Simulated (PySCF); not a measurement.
A series of related molecules.

All values: B3LYP/def2-SVPD (PySCF) at PBE0-D3(BJ)/def2-SVP geometries, gas phase, one conformer each. Core orbitals are frozen in the response; Δα² is half the sum of the squared differences of the principal polarisabilities. Atoms past krypton carry effective core potentials. The calculation is non-relativistic apart from the core potentials, for bromine too.

Question: Rank by mean static polarisability, lowest first.
A. PtCpH(PH3) (`[H][Pt+]1234(<-[PH3])<-[cH]5[cH]->1[cH]->2[cH-]->3[cH]->45`)
B. PtCp(SMe)(PH3) (`C[S][Pt+]1234(<-[PH3])<-[cH]5[cH]->1[cH]->2[cH-]->3[cH]->45`)
C. PtCpBr(PH3) (`[PH3]->[Pt+]1234([Br])<-[cH]5[cH]->1[cH]->2[cH-]->3[cH]->45`)
D. PtCpMe(PH3) (`[CH3][Pt+]1234(<-[PH3])<-[cH]5[cH]->1[cH]->2[cH-]->3[cH]->45`)
E. PtCpI(PH3) (`[PH3]->[Pt+]1234([I])<-[cH]5[cH]->1[cH]->2[cH-]->3[cH]->45`)
F. PtCp(CN)(PH3) (`N#[C][Pt+]1234(<-[PH3])<-[cH]5[cH]->1[cH]->2[cH-]->3[cH]->45`)

Answer: A (18.11 Å³), F (19.77 Å³), D (20.15 Å³), C (21.48 Å³), B (23.49 Å³), E (23.88 Å³).

Question: Rank by polarisability anisotropy Δα, highest first.
A. PtCp(SMe)(PH3) (`C[S][Pt+]1234(<-[PH3])<-[cH]5[cH]->1[cH]->2[cH-]->3[cH]->45`)
B. PtCpI(PH3) (`[PH3]->[Pt+]1234([I])<-[cH]5[cH]->1[cH]->2[cH-]->3[cH]->45`)
C. PtCpH(PH3) (`[H][Pt+]1234(<-[PH3])<-[cH]5[cH]->1[cH]->2[cH-]->3[cH]->45`)
D. PtCpCl(PH3) (`[PH3]->[Pt+]1234([Cl])<-[cH]5[cH]->1[cH]->2[cH-]->3[cH]->45`)

Answer: B (10.52 Å³), A (9.56 Å³), D (9.02 Å³), C (8.70 Å³).

Question: Rank by HOMO energy, lowest first.
A. PtCp(SMe)(PH3) (`C[S][Pt+]1234(<-[PH3])<-[cH]5[cH]->1[cH]->2[cH-]->3[cH]->45`)
B. PtCpBr(PH3) (`[PH3]->[Pt+]1234([Br])<-[cH]5[cH]->1[cH]->2[cH-]->3[cH]->45`)
C. PtCpMe(PH3) (`[CH3][Pt+]1234(<-[PH3])<-[cH]5[cH]->1[cH]->2[cH-]->3[cH]->45`)
D. PtCp(CN)(PH3) (`N#[C][Pt+]1234(<-[PH3])<-[cH]5[cH]->1[cH]->2[cH-]->3[cH]->45`)

Answer: D (-5.80 eV), B (-5.52 eV), A (-5.32 eV), C (-5.06 eV).

All values together:

```
                                                      SMILES    formula  μ (D)  HOMO (eV)  LUMO (eV)  α (Å³)  Δα (Å³)  electrons  α per electron (Å³)  ΔSCF removal energy (eV)
 [PH3]->[Pt+]1234([Cl])<-[cH]5[cH]->1[cH]->2[cH-]->3[cH]->45  C5H8ClPPt   4.90      -5.59      -2.11   20.14     9.02        148                0.136                         –
 [PH3]->[Pt+]1234([Br])<-[cH]5[cH]->1[cH]->2[cH-]->3[cH]->45  C5H8BrPPt   4.84      -5.52      -2.17   21.48     9.38        166                0.129                      7.28
N#[C][Pt+]1234(<-[PH3])<-[cH]5[cH]->1[cH]->2[cH-]->3[cH]->45   C6H8NPPt   6.75      -5.80      -1.81   19.77     8.64        144                0.137                         –
[CH3][Pt+]1234(<-[PH3])<-[cH]5[cH]->1[cH]->2[cH-]->3[cH]->45   C6H11PPt   2.35      -5.06      -1.01   20.15     8.62        140                0.144                         –
 C[S][Pt+]1234(<-[PH3])<-[cH]5[cH]->1[cH]->2[cH-]->3[cH]->45  C6H11PPtS   2.87      -5.32      -1.52   23.49     9.56        156                0.151                         –
  [H][Pt+]1234(<-[PH3])<-[cH]5[cH]->1[cH]->2[cH-]->3[cH]->45    C5H9PPt   2.27      -5.17      -0.98   18.11     8.70        132                0.137                      7.00
  [PH3]->[Pt+]1234([I])<-[cH]5[cH]->1[cH]->2[cH-]->3[cH]->45   C5H8IPPt   4.90      -5.44      -2.27   23.88    10.52        184                0.130                      7.15
```

Conformers: `[PH3]->[Pt+]1234([Cl])<-[cH]5[cH]->1[cH]->2[cH-]->3[cH]->45` (singlet state); `[PH3]->[Pt+]1234([Br])<-[cH]5[cH]->1[cH]->2[cH-]->3[cH]->45` (singlet state); `N#[C][Pt+]1234(<-[PH3])<-[cH]5[cH]->1[cH]->2[cH-]->3[cH]->45` (singlet state); `[CH3][Pt+]1234(<-[PH3])<-[cH]5[cH]->1[cH]->2[cH-]->3[cH]->45` (singlet state); `C[S][Pt+]1234(<-[PH3])<-[cH]5[cH]->1[cH]->2[cH-]->3[cH]->45` (singlet state); `[H][Pt+]1234(<-[PH3])<-[cH]5[cH]->1[cH]->2[cH-]->3[cH]->45` (singlet state); `[PH3]->[Pt+]1234([I])<-[cH]5[cH]->1[cH]->2[cH-]->3[cH]->45` (singlet state).

A dash marks a removal energy that wasn't run or isn't settled.

How closely does the mean polarisability follow the number of electrons in this set?

The correlation coefficient is 0.86; α per electron runs from 0.129 to 0.151 Å³.

Timing: 7 timed runs behind this (TDDFT B3LYP/def2-SVPD; inputs of 16 to 20 atoms) took 2.7 to 23 min of wall time each (median 4.3 min), on one thread of various Arm Neoverse and Intel Xeon processors. The hosts were shared with other jobs.
